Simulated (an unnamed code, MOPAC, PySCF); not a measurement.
CH₆GeO₃, SMILES `[CH3][Ge]([OH])([OH])[OH]`, neutral singlet in the gas phase. The geometry is a symmetric top (two equal second moments of its nuclear charge) and had no frequency check at the DFT level, so a distortion to lower symmetry isn't ruled out.

Z-matrix (Å, degrees):
```
Ge
O 1 1.7831
H 2 0.9672 1 110.80
O 1 1.7831 2 107.24 3 -109.06
H 4 0.9672 1 110.80 2 5.88
O 1 1.7831 2 107.25 3 5.87
H 6 0.9672 1 110.80 2 -109.05
C 1 1.9307 2 111.61 3 128.41
H 8 1.0992 1 109.60 2 -77.46
H 8 1.0992 9 109.35 1 120.15
H 8 1.0992 9 109.35 10 119.69
```
Charge 0, multiplicity 1.

All levels are single points at this geometry (B3LYP-D3(BJ)/def2-SVP); Pople sets use spherical d functions. Orbital energies aren't observables, and empty levels follow the basis.

```csv
level,HOMO (eV),LUMO (eV),gap (eV),dipole (D),"vertical IE, Delta-SCF (eV)"
B3LYP-D3(BJ)/def2-TZVP in the unnamed code,-8.25,-0.19,8.06,0.45,10.50
CAM-B3LYP-D3(BJ)/def2-TZVP in the unnamed code,-9.97,1.00,10.97,0.48,–
PBE-D3(BJ)/def2-TZVP in the unnamed code,-6.88,-0.72,6.16,0.45,9.93
B3LYP/6-31G* in PySCF,-7.92,0.39,8.31,0.62,10.27
HF/6-31G* in PySCF,-12.22,4.18,16.40,0.71,10.96
AM1 in MOPAC,-11.53,0.28,11.81,0.96,–
PM3 in MOPAC,-10.69,0.48,11.16,0.18,–
PM6 in MOPAC,-11.07,0.18,11.25,0.05,–
PM7 in MOPAC,-10.44,-0.20,10.24,0.95,–
```

The unnamed code is a quantum-chemistry and plane-wave program.
